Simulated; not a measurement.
Coulomb parameter of the 5f shell of the nobelium ion No2+ in the model configuration [Rn] 5f13 7s1, as a second difference U = [E(n + 1) + E(n - 1) - 2 E(n)] / (1)^2 with all orbitals relaxed. "Bare": the charge of the atom changes with n. "Screened": the 7s shell takes up the change at fixed total charge, which measures U(5f,5f) + U(7s,7s) - 2 U(5f,7s). All-electron calculation, scalar-relativistic Kohn-Sham, r2SCAN, spin-unpolarised, spherical densities, finite nucleus; meta-GGA in the generalised Kohn-Sham scheme; Fermi nuclear charge, rms radius 5.9 fm (estimated from 0.836 A^(1/3) + 0.57 fm). Program: a radial shooting solver on a logarithmic mesh with Libxc functionals.

case         configuration  E - E(n) (eV)
start        [Rn] 5f13 7s1          0.000
bare +1      [Rn] 5f14 7s1        -20.288
bare -1      [Rn] 5f12 7s1         35.961
screened +1      [Rn] 5f14         -7.923
screened -1  [Rn] 5f12 7s2         12.592

U(bare) = 15.673 eV, U(screened by 7s) = 4.669 eV, against the Slater integral F0(5f,5f) = 24.619 eV with frozen orbitals.

Cost: 5 timed runs behind this took 0.16 to 0.17 s of wall time each (median 0.16 s), on one thread (processor not recorded).
